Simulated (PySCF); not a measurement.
Cartesian coordinates in Å; atom numbers follow the order of the lines, from 1:
```xyz
6

Mn    0.200    0.355    0.214
O     0.072    0.168    1.737
O     1.690    0.416   -0.174
O    -0.491    1.669   -0.198
O    -0.527   -0.934   -0.566
H    -0.943   -1.674   -1.012
```

Geometry: PBE0-D3(BJ)/def2-SVP; GIAO absolute shieldings from PySCF, gas phase, non-relativistic, averaged over equivalent atoms.

At B3LYP/pcSseg-1 (pcSseg-2 on Mn) (146 basis functions, of the order of 20 core-seconds):
```json
{"atoms": "Mn1", "σ (ppm)": "-4146.5"}
{"atoms": "O2/O3/O4", "σ (ppm)": "-1307.5"}
{"atoms": "O5", "σ (ppm)": "34.7"}
{"atoms": "H6", "σ (ppm)": "22.89"}
```

**Question.** Estimate the result of repeating the calculation with PBE/pcSseg-1 (pcSseg-2 on Mn).

**Answer.** 
```json
{"atoms": "Mn1", "σ at PBE/pcSseg-1 (pcSseg-2 on Mn)": "-3159.0", "change": "+987.5"}
{"atoms": "O2/O3/O4", "σ at PBE/pcSseg-1 (pcSseg-2 on Mn)": "-937.4", "change": "+370.1"}
{"atoms": "O5", "σ at PBE/pcSseg-1 (pcSseg-2 on Mn)": "22.8", "change": "-11.9"}
{"atoms": "H6", "σ at PBE/pcSseg-1 (pcSseg-2 on Mn)": "22.24", "change": "-0.65"}
```

The largest change is at Mn1 (Mn bonded to 4 O). Cost: 146 basis functions, about 40 core-seconds.
